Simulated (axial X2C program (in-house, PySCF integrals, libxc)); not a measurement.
Spectroscopic constants of FlCl in a model world with the speed of light multiplied by 1.5

All values were computed with an in-house relativistic program for diatomic molecules. Spin-free means the one-electron spin-free X2C Hamiltonian; two-component (2c) means X2C with spin–orbit coupling and atomic mean-field two-electron Coulomb and Gaunt terms, so the difference of the two also holds small scalar two-electron terms; the speed of light was multiplied by 1.5, so these are model numbers, not those of the real molecule. Basis: Fl dyall-v2z [12s13p11d6f], Cl dyall-v2z [6s6p1d] (cores contracted in-house); Gaussian nuclei, density fitting, unrestricted open shells. Masses: Fl 289 u (mass number), Cl 34.969 u.

Input file and command:
```json
{
 "zs": [
  114,
  17
 ],
 "q": 0,
 "bas": [
  "dyall-v2z",
  "dyall-v2z"
 ],
 "levels": [
  "PBE0",
  "HF",
  "r2SCAN",
  "PBE50"
 ],
 "cc": false,
 "r0": 2.42,
 "npts": 10,
 "nst": 2,
 "ntry": 6,
 "opt": {
  "cfac": 1.5
 }
}
```
```bash
python so2c.py task.json out
```

Keys: zs atomic numbers; q charge; bas basis sets; levels methods; cc coupled cluster on or off; r0 starting distance in Å; npts points on the curve; nst determinants followed; ntry starts of the search; cfac factor on the speed of light (100 gives the non-relativistic limit). HF also brings MP2.

State, spin-free: M_S = 1/2, Λ = 1 (beyond evenly filled blocks: π+α); electrons by block: σα: 23, σβ: 23, π+α: 14, π+β: 13, π-α: 13, π-β: 13, δ+α: 6, δ+β: 6, δ-α: 6, δ-β: 6, φ+α: 2, φ+β: 2, φ-α: 2, φ-β: 2. Fragments: Fl + Cl.

State, 2c: Ω = 1/2 (⟨Sz⟩ = -0.46, ⟨Lz⟩ = 0.96 at PBE0); electrons by block: 1/2: 37, -1/2: 36, 3/2: 19, -3/2: 19, 5/2: 8, -5/2: 8, 7/2: 2, -7/2: 2. Fragments: Fl + Cl.

| Hamiltonian | level | Re (Å) | ωe (cm⁻¹) | Be (cm⁻¹) | De (eV) | D0 (eV) | k (mdyn/Å) | μ (D) |
| --- | --- | --- | --- | --- | --- | --- | --- | --- |
| spin-free | PBE0 | 2.618 | 288.7 | 0.07884 | 3.60 | 3.58 | 1.53 | -4.33 |
| spin-free | HF | 2.645 | 281.3 | 0.07723 | 2.31 | 2.29 | 1.45 | -5.10 |
| spin-free | MP2 | 2.614 | 292.4 | 0.07909 | 3.24 | 3.22 | 1.57 | n/a |
| spin-free | r2SCAN | 2.625 | 287.1 | 0.0784 | 3.60 | 3.59 | 1.52 | -4.20 |
| spin-free | PBE50 | 2.600 | 296.3 | 0.07992 | 3.45 | 3.43 | 1.61 | -4.53 |
| 2c | PBE0 | 2.634 | 279.1 | 0.07791 | 3.16 | 3.14 | 1.43 | -4.53 |
| 2c | HF | 2.662 | 270.7 | 0.07624 | 2.16 | 2.15 | 1.35 | -5.34 |
| 2c | MP2 | 2.627 | 284.6 | 0.07828 | 2.89 | 2.87 | 1.49 | n/a |
| 2c | r2SCAN | 2.639 | 279.2 | 0.07758 | 3.52 | 3.51 | 1.43 | -4.41 |
| 2c | PBE50 | 2.616 | 286.3 | 0.07898 | 3.04 | 3.02 | 1.51 | -4.75 |

Correlated methods: 21 electrons correlated (number of frozen shells: Fl 6 s, 5 p, 3 d, 2 f; Cl 2 s, 1 p), 127 virtual spin orbitals or spinors in MP2.

Dipoles are positive if Cl is the positive end.

The state is one determinant whose occupation by symmetry is held fixed; it was picked as the lowest of a PBE0 search that is not exhaustive. De is counted from the lowest determinant-based energies of the atoms at the same level, without counterpoise correction. Density functionals use the spin component along the axis (collinear). The 2c atoms are single determinants rather than J levels; their spin–orbit lowering is only partly caught, and De is too large by that part. This holds for PBE0, r2SCAN, PBE50. The functionals have no current-density term, which raises determinants with orbital currents, atoms included.

Rough cost a point (2c) on 1 thread(s) of a shared host, integrals apart: PBE0 0.8 s, HF 0.6 s, r2SCAN 0.6 s, PBE50 0.9 s.

The whole task took 110 s on 1 thread of Intel(R) Xeon(R) Processor @ 2.30GHz, on a shared host.
